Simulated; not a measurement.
CH8BGaSi (`C[B]([SiH3])[GaH2]`). The species carries charge 0 and has multiplicity 1.

Z-matrix (Å, degrees):
```
C
B 1 1.561
H 1 1.093 2 115.3
H 1 1.092 2 116.5 3 130.6
H 1 1.105 2 102.8 3 -114.3
Si 2 2.024 1 118.6 3 30.7
Ga 2 2.074 1 124.7 3 -154.8
H 6 1.492 2 113.6 1 -36.0
H 6 1.491 2 113.7 1 -160.0
H 6 1.495 2 106.6 1 82.6
H 7 1.577 2 123.4 1 -89.7
H 7 1.578 2 121.1 1 93.8
```

Problem. List the harmonic frequencies (cm⁻¹, unscaled) at PBE0-D4/def2-TZVP. (Estimate.)

Solution. Computed: 32, 91, 127, 181, 184, 206, 335, 360, 492, 514, 592, 689, 731, 749, 882, 922, 949, 977, 1066, 1299, 1406, 1474, 1926, 1931, 2181, 2194, 2202, 2982, 3076, 3122.

Problem. Is this a minimum?

Solution. Yes, all 30 modes are real.

Problem. Give the ideal-gas thermochemistry at 298.15 K and 1 bar (rigid rotor, harmonic oscillator; point group C1, symmetry number 1).

Solution. Zero-point energy 202.6 kJ/mol; H(298) − E = 228.1 kJ/mol; entropy 389.1 J/(mol·K), of which translation 169.4, rotation 116.6, vibration 103.0; G(298) − E = 112.1 kJ/mol. Modes under 100 cm⁻¹ are hindered rotations or soft bends, so the harmonic entropy is rough.

Problem. And at 400, 500, 600, 800 and 1000 K?

Solution. 
| T (K) | H − E (kJ/mol) | S (J/mol/K) | G − E (kJ/mol) |
| --- | --- | --- | --- |
| 400 | 242.5 | 430.5 | 70.3 |
| 500 | 258.6 | 466.4 | 25.4 |
| 600 | 276.5 | 498.9 | -22.9 |
| 800 | 316.1 | 555.7 | -128.5 |
| 1000 | 359.7 | 604.3 | -244.6 |

Problem. Rotational constants (cm⁻¹)?

Solution. 0.1555, 0.05544, 0.04252.

Wall times of runs on this molecule (12 atoms): PBE0-D4/def2-TZVP relaxation, 1.9 min; PBE0-D4/def2-TZVP vibrational analysis, 3.4 min. They ran on 4 threads of Arm Neoverse V1. The hosts were shared with other jobs. The program was a development build.
